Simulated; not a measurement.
Compare A (`BC(=O)CO`) with its isomer B (`B1COCO1`).

Isolated molecules relaxed with PBE0-D4/def2-TZVP; ΔE leaves out vibrations. CCSD(T)/CBS adds triple-zeta CCSD(T) − MP2 to the extrapolated MP2 energy (def2 sets, frozen cores). DFT in def2-TZVPP. B3LYP here is the variant with VWN-RPA as its local correlation; programs differ in this. Each species was taken in one conformer, which may not be the lowest. Close contacts that the SMILES don't draw, and that count in the energies: O···B 1.73 Å in `BC(=O)CO`.

A:

Z-matrix (Å, degrees):
```
B
O 1 1.731
C 1 1.603 2 82.1
H 1 1.198 2 106.8 3 -118.4
H 1 1.204 2 106.3 3 115.7
C 2 1.467 1 90.8 3 -3.6
H 2 0.962 1 113.0 3 -117.8
O 3 1.198 1 140.0 2 -176.9
H 6 1.091 2 111.4 1 -114.3
H 6 1.090 2 109.0 1 123.1
```

B:

Z-matrix (Å, degrees):
```
C
O 1 1.432
B 1 1.571 2 101.8
H 1 1.102 2 111.1 3 120.0
H 1 1.093 2 108.5 3 -122.5
C 2 1.392 1 108.4 3 -20.5
O 3 1.350 1 107.3 2 10.9
H 3 1.191 1 131.8 2 -169.9
H 6 1.100 2 111.9 1 -94.8
H 6 1.092 2 109.3 1 142.8
```

Which is lower in electronic energy at CCSD(T)/CBS, and by how much? (An estimate is asked.)

The program gave: B, by 179.7 kJ/mol.

Give E(B) − E(A) in kJ/mol with HF/def2-TZVPP, B2PLYP, CCSD(T)/def2-TZVPP, PBE0-D4, BLYP-D4, MP2/def2-TZVPP, B3LYP. (Estimate.)

The program gave: HF/def2-TZVPP -194.1, B2PLYP -176.2, CCSD(T)/def2-TZVPP -177.0, PBE0-D4 -179.3, BLYP-D4 -161.0, MP2/def2-TZVPP -179.4, B3LYP -173.9. None reverses the order clearly.

Does the order hold for the free energy at 298.15 K (harmonic terms from PBE0-D4)? (Best estimate.)

The program gave: Yes: G(B) − G(A) = -166.4 kJ/mol, for one conformer each.

Largest T1 diagnostic: 0.014.

Leaving LDA and LC-ωPBE aside and taking each functional with its dispersion term where it has one, the values, not all of them listed here, spread over 29.5 kJ/mol, from BHLYP-D4 to revPBE-D4. LDA lies −19.6 kJ/mol from PBE without D4. From r2SCAN to r2SCAN0 (25 % exact exchange), in def2-TZVPP and without D4, E(B) − E(A) moves by −10.5 kJ/mol.

Wall times of runs on species here (10 atoms): revPBE-D4/def2-TZVPP single point (2 runs), 1.9 to 2.9 s each; PBE-D4/def2-TZVPP single point (2 runs), 2.4 to 3.6 s each; PBE0-D4/def2-TZVPP single point (2 runs), 2.4 to 3.9 s each; BHLYP-D4/def2-TZVPP single point (2 runs), 2.6 to 4.2 s each; PBE0-D4/def2-TZVP relaxation (2 runs), 23 to 45 s each; PBE0-D4/def2-TZVP vibrational analysis (2 runs), 2.1 to 3.2 min each. They ran on 2 threads of Arm Neoverse V1 or Intel Xeon Platinum 8488C. The hosts were shared, so the times are rough. The program was a development build.
